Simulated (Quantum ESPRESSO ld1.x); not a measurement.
Species: the mendelevium ion Md79+. Configuration: [Ar] 3d4. Calculated with ld1.x of Quantum ESPRESSO 7.5: Dirac Kohn-Sham, relativistic LDA (MacDonald-Vosko exchange, VWN5 correlation), spin-unpolarised, spherical densities, point nucleus; open shells fill j = l - 1/2 first.

Radial electron density D(r) = 4 pi r^2 rho(r):

```
   r/bohr * D(r) (the largest magnitude, 187, reaches the edge; | marks zero)
 0.001452 |                *
 0.001624 |                  *
 0.001802 |                     *
 0.002015 |                       *
 0.002236 |                         *
 0.002501 |                            *
 0.002775 |                               *
 0.003104 |                                  *
 0.003444 |                                    *
 0.003821 |                                       *
 0.004274 |                                         *
 0.004743 |                                           *
 0.005305 |                                             *
 0.005886 |                                              *
 0.006584 |                                               *
 0.007306 |                                               *
 0.008171 |                                               *
 0.009067 |                                              *
  0.01006 |                                             *
  0.01125 |                                            *
  0.01249 |                                          *
  0.01397 |                                         *
   0.0155 |                                        *
  0.01733 |                                        *
  0.01923 |                                         *
  0.02151 |                                            *
  0.02387 |                                              *
  0.02649 |                                                 *
  0.02963 |                                                    *
  0.03287 |                                                      *
  0.03677 |                                                      *
   0.0408 |                                                    *
  0.04563 |                                                 *
  0.05063 |                                            *
  0.05664 |                                      *
  0.06284 |                                  *
  0.06973 |                               *
  0.07799 |                              *
  0.08654 |                               *
   0.0968 |                                 *
   0.1074 |                                  *
   0.1201 |                                *
   0.1333 |                            *
   0.1491 |                      *
   0.1654 |                *
   0.1836 |          *
   0.2053 |     *
   0.2278 |  *
   0.2548 |*
   0.2828 *
   0.3163 *
   0.3509 *
   0.3925 *
   0.4356 *
```

D(r) has 3 maxima, at r = 0.00725, 0.0353, 0.106 bohr, and minima at 0.0161, 0.0768 bohr, inside which lie 2.15, 11.15 electrons.

Time and hardware: the run behind this took 0.69 s of wall time on one thread of Intel Xeon at 2.6 GHz. The host was shared, so the time is rough.
